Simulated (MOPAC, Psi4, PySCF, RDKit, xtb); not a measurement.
Two geometries of SMILES C#CCCC=O, relaxed at B3LYP-D3(BJ)/def2-SVP with one dihedral held; other torsions can differ between them too.

Structure A

```
12

C      0.3575    -1.3633     2.9819
C      0.0907    -1.0551     1.8415
C     -0.2083    -0.6597     0.4649
C      0.6104     0.5596    -0.0216
C      2.0918     0.2410    -0.0497
O      2.6537    -0.2191    -1.0116
H      0.5886    -1.6454     3.9916
H     -1.2831    -0.4272     0.3779
H     -0.0155    -1.5092    -0.2125
H      0.2955     0.8116    -1.0457
H      0.4225     1.4192     0.6415
H      2.6444     0.4219     0.9085
```

Structure B

```
12

C     -2.8754    -0.0405     0.3684
C     -1.6989    -0.3275     0.3913
C     -0.2737    -0.6435     0.4126
C      0.6139     0.5610     0.0627
C      2.0790     0.1975    -0.0424
O      2.4807    -0.8852    -0.3872
H     -3.9207     0.2022     0.3490
H     -0.0537    -1.4611    -0.2934
H      0.0061    -1.0255     1.4096
H      0.3208     0.9833    -0.9171
H      0.4849     1.3782     0.7910
H      2.7972     1.0322     0.1740
```

Problem. Which is lower in energy at the level Psi4 with DF-MP2 (frozen core)/cc-pVTZ // B3LYP-D3(BJ)/def2-SVP, and by how much?

Solution. B is lower, by 0.84 kcal/mol (dihedral C3–C4–C5–O6: 90° in A, 30° in B).

E(B) − E(A) in kcal/mol at the other levels, on the same two geometries: MMFF94 // B3LYP-D3(BJ)/def2-SVP (RDKit) -0.14; B3LYP/def2-TZVP // B3LYP-D3(BJ)/def2-SVP (Psi4) -1.25; B3LYP-D3(BJ)/def2-TZVP // B3LYP-D3(BJ)/def2-SVP (Psi4) -0.96; PBE/def2-TZVP // B3LYP-D3(BJ)/def2-SVP (Psi4) -1.39; PBE-D3(BJ)/def2-TZVP // B3LYP-D3(BJ)/def2-SVP (Psi4) -1.22; r2SCAN/def2-TZVP // B3LYP-D3(BJ)/def2-SVP (Psi4) -1.38; HF/cc-pVTZ // B3LYP-D3(BJ)/def2-SVP (Psi4) -1.15; UFF // B3LYP-D3(BJ)/def2-SVP (RDKit) 0.80; AM1, restricted, heats of formation // B3LYP-D3(BJ)/def2-SVP (MOPAC) -0.68; PM6, restricted, heats of formation // B3LYP-D3(BJ)/def2-SVP (MOPAC) -0.34; GFN1-xTB // B3LYP-D3(BJ)/def2-SVP (xtb) -0.63; restricted B3LYP/6-31G*, spherical d, density fitting // B3LYP-D3(BJ)/def2-SVP (PySCF) -1.44; restricted B3LYP/6-311+G**, spherical d, density fitting // B3LYP-D3(BJ)/def2-SVP (PySCF) -1.21; restricted B3LYP/3-21G // B3LYP-D3(BJ)/def2-SVP (PySCF) -2.21; restricted BP86/6-31G*, spherical d, density fitting // B3LYP-D3(BJ)/def2-SVP (PySCF) -1.61.
